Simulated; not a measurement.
The numbers below are computed, except where a source is named.
All-electron atom: Pu53+ in [Kr] 4d5. Level of theory: scalar-relativistic Kohn-Sham, LDA (Slater exchange, VWN5 correlation), spin-polarised, spherical densities, finite nucleus; open shells are filled with parallel spins first (spin-orbit coupling, left out, can overturn this in heavy ions); Fermi nuclear charge, rms radius 5.8948 fm (a radial shooting solver on a logarithmic mesh with Libxc functionals).

Radial electron density D(r) = 4 pi r^2 rho(r):

```
   r/bohr * D(r) (the largest magnitude, 184, reaches the edge; | marks zero)
0.0007654 |    *
0.0009653 |      *
 0.001227 |         *
  0.00156 |            *
 0.001983 |                *
 0.002501 |                    *
 0.003179 |                         *
 0.004042 |                               *
 0.005138 |                                   *
 0.006479 |                                       *
 0.008237 |                                        *
  0.01047 |                                       *
  0.01331 |                                    *
  0.01679 |                                   *
  0.02134 |                                     *
  0.02713 |                                             *
  0.03449 |                                                    *
  0.04349 |                                                      *
  0.05529 |                                                *
  0.07029 |                                          *
  0.08936 |                                             *
   0.1127 |                                                  *
   0.1433 |                                         *
   0.1821 |                        *
   0.2315 |                   *
    0.292 |                   *
   0.3712 |           *
   0.4718 |  *
   0.5998 *
   0.7564 *
   0.9616 *
```

D(r) has 4 maxima, at r = 0.00824, 0.0408, 0.113, 0.270 bohr, and minima at 0.0167, 0.0732, 0.228 bohr, inside which lie 1.83, 10.82, 29.40 electrons.

Timing: the run behind this took 0.19 s on one thread (processor not recorded).
